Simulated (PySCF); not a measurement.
Compound: C₄H₂BrOS (charge -1).
Z-matrix (Å and degrees, GFN2-xTB geometry), rows numbered from 1:
```
S 
C   1  1.6752
O   2  1.3696  1  120.62
C   3  1.3625  2  108.12  1   179.99
C   4  1.3571  3  110.73  2     0.01
C   2  1.3891  1  132.16  3  -180.00
Br  6  1.8850  2  126.83  1     0.00
H   4  1.0726  3  116.84  2   180.00
H   5  1.0735  4  127.62  3   179.99
```

The closed-shell SCF was solved with PySCF and density fitting under several settings on one GFN2-xTB geometry (grid level 2 and gas phase unless stated).

| settings | basis functions | SCF cycles | E (Eh) | HOMO (eV) | LUMO (eV) |
| --- | --- | --- | --- | --- | --- |
| PBE0/pcSseg-1 | 160 | 13 | -3200.2149 | -0.31 | 4.61 |
| PBE/Sadlej pVTZ | 234 | 17 | -3200.4471 | 0.25 | 2.37 |

Problem. Estimate the rows for these settings: (1) PBE0/Sadlej pVTZ, energy threshold 1e-07 Eh; (2) revPBE/6-31G*, damping 0.3 at the start, DIIS from the seventh cycle.

Solution. 
```csv
settings,basis functions,SCF cycles,E (Eh),HOMO (eV),LUMO (eV)
"PBE0/Sadlej pVTZ, energy threshold 1e-07 Eh",234,10,-3200.5688,-0.63,2.71
"revPBE/6-31G*, damping 0.3 at the start, DIIS from the seventh cycle",124,20,-3200.5354,0.95,3.73
```

Problem. Over all rows, what range does the HOMO–LUMO gap span?

Solution. From 2.12 eV (PBE/Sadlej pVTZ) to 4.92 eV (PBE0/pcSseg-1). The functional of the narrowest has no exact exchange, that of the widest 25 % exact exchange.

Problem. Compare two rows with the functional PBE0: PBE0/pcSseg-1 and PBE0/Sadlej pVTZ, energy threshold 1e-07 Eh. Which energy is lower, and by how much?

Solution. PBE0/Sadlej pVTZ, energy threshold 1e-07 Eh (234 functions) lies 0.3539 Eh or 222 kcal/mol below PBE0/pcSseg-1 (160 functions).

Whole jobs, the steps after the SCF included, on Arm Neoverse V2, one thread, shared host:

| settings | work after the SCF | wall time | peak memory |
| --- | --- | --- | --- |
| PBE0/pcSseg-1 | shieldings, ring-centre shieldings, charges and field gradients, density and orbital grids written | 18 s | 0.72 GiB |
| PBE/Sadlej pVTZ | spin–spin couplings from 8 perturbed nuclei | 59 s | 0.76 GiB |
| PBE0/Sadlej pVTZ, energy threshold 1e-07 Eh | shieldings, ring-centre shieldings, charges and field gradients | 33 s | 0.94 GiB |
| revPBE/6-31G*, damping 0.3 at the start, DIIS from the seventh cycle | shieldings, ring-centre shieldings | 21 s | 0.62 GiB |

Cycle counts include a coarse-grid stage where the run had one. All basis functions are spherical, in the Pople sets too. The HOMO energy is positive at PBE/Sadlej pVTZ and revPBE/6-31G*; such an orbital is held in place by the finite basis.
